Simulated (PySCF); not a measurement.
Here is a job for PySCF.
```python
from pyscf import gto, scf, dft, solvent

mol = gto.Mole()
mol.atom = '''
    B    -0.53881916   -0.42376243   -0.39922151
    H    -1.29915208   -1.06948163   -1.02229106
    Si   -0.50989329    1.51893592   -0.68193225
    H     0.69813883    1.93285631   -1.41822402
    H    -0.49957545    2.29606250    0.56892354
    H    -1.63120384    2.07956562   -1.45491237
    Si    0.67340646   -1.38055700    0.81395148
    H     1.37715852   -0.55187919    1.80548217
    H     1.73826212   -2.06879737    0.06145749
    H     0.02128332   -2.43681887    1.60740271
'''
mol.basis = '6-31g*'
mol.verbose = 4
mol.build()

mf = dft.RKS(mol)
mf.xc = 'pbe'
mf = mf.PCM()
mf.with_solvent.method = 'SS(V)PE'
mf.with_solvent.eps = 78.3553
mf.kernel()
```

Question: What is the computed dipole moment (PySCF with PBE/6-31G*, SS(V)PE(water))?

Answer: 0.67 D

Question: Give the nuclear repulsion energy at the level PBE/6-31G*, SS(V)PE(water).

Answer: 124.8911 Eh

Question: Estimate the HOMO-LUMO gap that PBE/6-31G*, SS(V)PE(water) returns for this input.

Answer: 3.25 eV
